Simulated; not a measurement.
A set of 12 reactions (ligand exchange), with CCSD(T)/CBS values in kJ/mol:

```csv
reaction,ΔE
`N[SiH2]CBS` + `N[SiH3]` → `[SiH3]NBS` + `C[SiH2]N`,-89.2
`OB([SiH3])Cl` + CH₃SH → `CSB(O)Cl` + SiH₄,-86.3
`C[CH2][Al]([Cl])[Cl]` + H₂S → `[SH][Al]([Cl])[Cl]` + `CC`,-116.4
`[SiH3]OBS` + `O[SiH3]` → `[SiH3]OBO[SiH3]` + H₂S,-69.8
`S[Si]Cl` + `O[SiH3]` → `[SiH3]O[Si]S` + HCl,-7.2
`N[Si](N)(N)Cl` + HCl → `N[Si](N)(Cl)Cl` + NH₃,-44.9
`[F][Hf]([F])([F])[F]` + `CNC` → `C[N](C)[Hf]([F])([F])[F]` + H–F,100.7
`CO[CH2][AlH][SiH3]` + `C=CNC` → `C=CN(C)[SiH3]` + `CO[CH2][AlH2]`,-52.9
`C[O][Hf]([F])([Cl])[S]C` + `C[SeH]` → `C[O][Hf]([F])([Cl])[Se]C` + CH₃SH,-8.4
`C[S][GaH2]` + H–F → `[F][GaH2]` + CH₃SH,7.4
`[OH][Ga]([OH])[CH2]F` + HCl → `[OH][Ga]([OH])[Cl]` + `CF`,-133.9
`F[Si](F)(F)BCl` + `F[Si](F)(F)S` → `F[Si](F)(F)S[Si](F)(F)F` + `BCl`,-76.2
```

Isolated molecules relaxed with PBE0-D4/def2-TZVP; ΔE leaves out vibrations. CBS: MP2 limit from def2 TZ/QZ plus the TZ coupled-cluster correction, frozen cores. This one scheme is used for every species. DFT in def2-TZVPP. B3LYP here is the variant with VWN-RPA as its local correlation; programs differ in this. def2 core potentials past Kr. For Ga, Hf, Se outer-core shells are correlated without core-valence functions, which leaves a few kJ/mol of doubt a bond. Scalar relativity is left out up to krypton. Each species was taken in one conformer, which may not be the lowest.

(1) Give the mean, mean absolute and largest difference (level minus CCSD(T)/CBS, kJ/mol) for: PBE-D4, PBE0-D4, B3LYP-D4, ωB97M-V, B2PLYP, PBE, B3LYP, MP2/def2-TZVPP, CCSD(T)/def2-TZVPP, HF/def2-QZVPP, MP2/def2-QZVPP, SCS-MP2/def2-QZVPP, HF/CBS(def2), MP2/CBS(def2). (Best estimate.)

The largest T1 diagnostic in the set is 0.016, for `[F][Hf]([F])([F])[F]` (customary mark 0.02).

CCSD(T)/CBS is a level of theory with its own doubt, and the functionals carry their triple-zeta basis error, so these figures describe this set and don't rank the functionals.

Answers

(1) The program gave:
```tsv
level	mean	mean absolute	largest
PBE-D4	6.6	7.5	27.0
PBE0-D4	3.6	4.4	19.4
B3LYP-D4	0.2	3.2	-11.3
ωB97M-V	-0.2	3.6	-12.6
B2PLYP	-1.2	4.2	-16.0
PBE	7.4	9.1	29.7
B3LYP	1.4	6.9	20.9
MP2/def2-TZVPP	-4.3	4.5	-11.9
CCSD(T)/def2-TZVPP	-1.1	2.7	-7.7
HF/def2-QZVPP	-7.8	13.9	32.3
MP2/def2-QZVPP	-3.8	4.4	-13.3
SCS-MP2/def2-QZVPP	-4.1	4.5	-13.2
HF/CBS(def2)	-7.8	14.0	32.6
MP2/CBS(def2)	-3.2	5.3	-13.2
```

Wall-clock times of runs on species here (2 to 14 atoms): PBE-D4/def2-TZVPP single point (41 runs), 0.2 to 16 s each on 2 to 4 threads, plus one NVIDIA H100 GPU for 4 of the runs; B97M-V/def2-TZVPP single point (37 runs), 0.45 to 17 s each on 2 to 4 threads, plus one NVIDIA H100 GPU for 4 of the runs; MP2/def2-QZVPP single point (27 runs), 3.3 to 61 s each on 2 to 4 threads, plus one NVIDIA H100 GPU for 4 of the runs; PBE0-D4/def2-TZVP vibrational analysis (35 runs), 1.2 s to 4.5 min each on 2 to 4 threads, plus one NVIDIA H100 GPU for 3 of the runs. They ran on various AMD EPYC, Arm Neoverse and Intel Xeon processors (where recorded). Some hosts and some GPUs were shared, and the program was a development build.
